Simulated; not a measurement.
Reactions of `FC[SiH2][SnH3]`.

Computed with an electronic-structure code on PBE0-D4/def2-TZVP structures; ΔE is electronic, products minus reactants. CCSD(T)/CBS is the MP2 limit (def2-TZVPP, def2-QZVPP) plus CCSD(T) − MP2 in def2-TZVPP, frozen cores. This one scheme is used for every species. DFT in def2-TZVPP. def2 core potentials past Kr. For Br, I, Sn outer-core shells are correlated without core-valence functions, which leaves a few kJ/mol of doubt a bond. Scalar relativity is left out up to krypton. Each species was taken in one conformer, which may not be the lowest. Close contacts that the SMILES don't draw, and that count in the energies: Al···F 2.01 Å in `FC[SiH2][NH][AlH2]`.

| reaction | B2PLYP (kcal/mol) |
| --- | --- |
| `FC[SiH2][SnH3]` + HBr → `FC[SiH2]Br` + `[SnH4]` | -16.9 |
| `FC[SiH2][SnH3]` + `[NH2][AlH2]` → `FC[SiH2][NH][AlH2]` + `[SnH4]` | -11.9 |
| `FC[SiH2][SnH3]` + `O[SiH2][SiH3]` → `O[SiH2][SiH2][SnH3]` + `FC[SiH3]` | -1.8 |
| `FC[SiH2][SnH3]` + `N=CS` → `N=C[S][SnH3]` + `FC[SiH3]` | -7.3 |
| `FC[SiH2][SnH3]` + CH₄ → `CC[SiH2][SnH3]` + H–F | -11.1 |
| `FC[SiH2][SnH3]` + `OCF` → `FC[O][SnH3]` + `FC[SiH3]` | 0.0 |
| `FC[SiH2][SnH3]` + HI → `FC[SiH2]I` + `[SnH4]` | -13.9 |
| `FC[SiH2][SnH3]` + H₂S → `[SH][SnH3]` + `FC[SiH3]` | -8.2 |
| `FC[SiH2][SnH3]` + `FCF` → `FCC(F)F` + `[SiH3][SnH3]` | -1.2 |
| `FC[SiH2][SnH3]` + H₂O → `OCF` + `[SiH3][SnH3]` | 3.7 |

Q: Give the CCSD(T)/CBS values in the same order. (Best estimate.)

A: The calculation gave: -15.8, -12.1, -2.5, -7.1, -15.1, 1.0, -13.5, -7.3, -1.0, 6.3 kcal/mol.

Largest T1 diagnostic: 0.015, for `N=C[S][SnH3]`.

Wall times of runs on species here (2 to 14 atoms): PBE0-D4/def2-TZVPP single point (24 runs), 0.15 to 4 s each on 2 to 4 threads, plus one NVIDIA H100 GPU for one of the runs; PBE0-D4/def2-TZVP vibrational analysis (18 runs), 0.8 s to 2.1 min each on 2 to 4 threads. They ran on various AMD EPYC, Arm Neoverse and Intel Xeon processors (where recorded). Some hosts and some GPUs were shared with other jobs. The program was a development build.
